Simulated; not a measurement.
System: CaF$_{2}$, charge 1, doublet. CaF2+ (parent SMILES [F][Ca][F], doublet).
B3LYP-D3(BJ)/def2-TZVP minimum from the program:
```
F
F 1 2.0106
Ca 1 2.0640 2 60.85
```
Charge +1, spin multiplicity 2.

Total energies in def2-TZVPP, 15 correlated electrons, 11 frozen orbitals. Radicals and triplets start from unrestricted determinants; spin-orbit coupling is neglected. Correlated methods leave the cores frozen (noble-gas shells, and filled d and f shells in the p block). No relativity. The UHF reference of CaF2+ (parent SMILES [F][Ca][F], doublet) is spin-contaminated (<S^2> up to 0.05 over the pure value in the sets run). The determinant of CaF2+ (parent SMILES [F][Ca][F], doublet) is a saddle point of the SCF energy; a lower one exists, which strains HF and MP2. The spin of CaF2+ (parent SMILES [F][Ca][F], doublet) was assumed, and the determinant used was kept because its CCSD energy lies below that of the determinant with the lower SCF energy.

| method | program | energy (Eh) | minus CCSDT(Q) (mEh) |
|---|---|---|---|
| HF | unnamed code | -875.48998 | 537.36 |
| MP2 | unnamed code | -876.00314 | 24.19 |
| CCSD | unnamed code | -876.01016 | 17.17 |
| CCSD(T) | unnamed code | -876.02529 | 2.04 |
| CCSDT(Q) | unnamed code | -876.02733 | 0.00 |

Rough core times of the program's runs on a shared machine: CCSD(T) 2 min, CCSDT(Q) 50 min.
